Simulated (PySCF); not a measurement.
## Electric field gradients and quadrupole coupling constants

Compound: C5H7N2 (charge -1).
Z-matrix (Å and degrees, GFN2-xTB geometry), rows numbered from 1:
```
C 
C   1  1.4948
C   2  1.3940  1  129.27
N   3  1.3345  2  110.74  1  -179.76
N   4  1.3402  3  108.14  2    -0.06
C   5  1.3379  4  108.48  3     0.03
C   6  1.4966  2  127.48  1    -0.36
H   1  1.0923  2  110.57  3     0.58
H   1  1.0963  2  111.28  3   120.62
H   1  1.0966  2  111.46  3  -119.61
H   3  1.0839  2  128.32  1     0.33
H   7  1.0892  6  109.70  2  -179.16
H   7  1.0952  6  111.03  2   -58.97
H   7  1.0953  6  111.10  2    60.69
```

Field gradients from the PBE0/pcSseg-1 density (PySCF, non-relativistic), principal values in atomic units, ordered |Vxx| ≤ |Vyy| ≤ |Vzz|:

```tsv
atom	Vxx	Vyy	Vzz
N4	0.2666	0.6819	-0.9485
N5	0.2551	0.6593	-0.9144
```

Task: Find the asymmetry η = (Vxx − Vyy)/Vzz and the couplings χ = eQV/h (234.96 MHz × Q in barn × V in au), with Q(14N) = 0.02044 b.

Result: 
```json
{"atom": "N4", "environment": "two-coordinate ring nitrogen", "nucleus": "14N", "η": "0.44", "χzz (MHz)": "-4.556", "χxx (MHz)": "1.280", "χyy (MHz)": "3.275"}
{"atom": "N5", "environment": "ring nitrogen", "nucleus": "14N", "η": "0.44", "χzz (MHz)": "-4.392", "χxx (MHz)": "1.225", "χyy (MHz)": "3.166"}
```

The tensor is traceless: Vxx + Vyy + Vzz = 0.

Task: What is Vzz at N5 in SI units (1 au = 9.71736 × 10²¹ V/m²)?

Result: -0.9144 au = -8.886 × 10²¹ V/m².

Task: And the gradient at the other heavy atoms, for which no coupling is worked out here?

Result: 
```tsv
atom	environment	Vzz (au)	η
C1	benzylic-type carbon	-0.032	0.38
C2	substituted aromatic carbon	-0.111	0.56
C3	aromatic CH next to a ring nitrogen	0.085	0.86
C6	substituted aromatic carbon	-0.087	0.42
C7	benzylic-type carbon	0.041	0.37
```

Task: What couplings would deuterons (Q(2H) = 0.00286 b) have in place of the hydrogens, at this geometry?

Result: 
| atom | bonded to | bond length (Å) | Vzz (au) | η | χzz (kHz) |
| --- | --- | --- | --- | --- | --- |
| H8 | C1 | 1.092 | 0.3145 | 0.00 | 211 |
| H9 | C1 | 1.096 | 0.3070 | 0.01 | 206 |
| H10 | C1 | 1.097 | 0.3067 | 0.01 | 206 |
| H11 | C3 | 1.084 | 0.3377 | 0.08 | 227 |
| H12 | C7 | 1.089 | 0.3177 | 0.01 | 214 |
| H13 | C7 | 1.095 | 0.3095 | 0.01 | 208 |
| H14 | C7 | 1.095 | 0.3095 | 0.01 | 208 |

Isolated species at its GFN2-xTB geometry, gas phase. The pcSseg-1 basis has no diffuse functions, a weakness for an anion. GFN2-xTB bond lengths can be off by several hundredths of an ångström, more for odd bonds, and the gradients follow them. These gradients aren't converged with respect to the basis.

The run behind these numbers computed NMR shieldings as well. Hardware: an Arm Neoverse V2 with one thread, shared host. Cost: 15 s of wall time, 0.68 GiB resident at most.
